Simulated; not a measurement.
Two isomers of C2H6AlFO: A = `C[O][AlH][CH2]F`, B = `C[CH2][Al]([OH])[F]`.

Program: an electronic-structure code. Geometries: PBE0-D4/def2-TZVP. ΔE: electronic, gas phase. CCSD(T)/CBS adds triple-zeta CCSD(T) − MP2 to the extrapolated MP2 energy (def2 sets, frozen cores). Functionals use def2-TZVPP. B3LYP here is the variant with VWN-RPA as its local correlation; programs differ in this. Each species was taken in one conformer, which may not be the lowest.

A:

Z-matrix (Å, degrees):
```
C
O 1 1.399
H 1 1.095 2 112.4
H 1 1.095 2 109.9 3 -120.8
H 1 1.095 2 109.8 3 120.8
Al 2 1.678 1 138.0 3 0.2
C 6 1.983 2 120.8 1 0.0
H 6 1.579 2 117.6 1 -180.0
F 7 1.401 6 111.6 2 0.1
H 7 1.098 6 112.1 2 120.7
H 7 1.098 6 112.1 2 -120.6
```

B:

```xyz
11

C    -0.534    1.174    0.830
C    -0.880   -0.188    0.227
Al    0.542   -1.051   -0.770
O     2.056   -0.319   -0.931
F     0.299   -2.525   -1.482
H    -0.245    1.894    0.062
H    -1.380    1.599    1.378
H     0.305    1.105    1.526
H    -1.747   -0.104   -0.440
H    -1.205   -0.884    1.010
H     2.788   -0.703   -1.410
```

Question: Which is lower in electronic energy at CCSD(T)/CBS, and by how much? (An estimate is asked.)

Answer: The calculation gave: B, by 86.7 kcal/mol.

Question: Give E(B) − E(A) in kcal/mol with MP2/def2-TZVPP, PBE0-D4, CCSD(T)/def2-TZVPP, HF/def2-TZVPP, B2PLYP, B3LYP, B3LYP-D4. (Estimate.)

Answer: The calculation gave: MP2/def2-TZVPP -89.9, PBE0-D4 -82.8, CCSD(T)/def2-TZVPP -85.4, HF/def2-TZVPP -80.8, B2PLYP -84.3, B3LYP -81.3, B3LYP-D4 -81.5. None reverses the order clearly.

Largest T1 diagnostic: 0.012.

From PBE to PBE0 (25 % exact exchange), in def2-TZVPP and without D4, E(B) − E(A) moves by −1.9 kcal/mol. In def2-TZVPP, CCSD(T) changes the Hartree–Fock value by −4.6 kcal/mol (the triples alone add −0.1 kcal/mol) and MP2 changes it by −9.1 kcal/mol.

Wall times of runs on species here (11 atoms): PBE0-D4/def2-TZVPP single point (2 runs), 2 to 4.3 s each; B3LYP-D4/def2-TZVPP single point (2 runs), 3.3 to 6.5 s each; PBE0-D4/def2-TZVP relaxation (2 runs), 32 to 62 s each; PBE0-D4/def2-TZVP vibrational analysis, 1.8 min; CCSD(T)/def2-TZVPP single point (2 runs), 1.9 to 3.8 min each. They ran on 4 threads of Arm Neoverse N1 or Arm Neoverse V2. The hosts were shared, so the times are rough. The program was a development build.
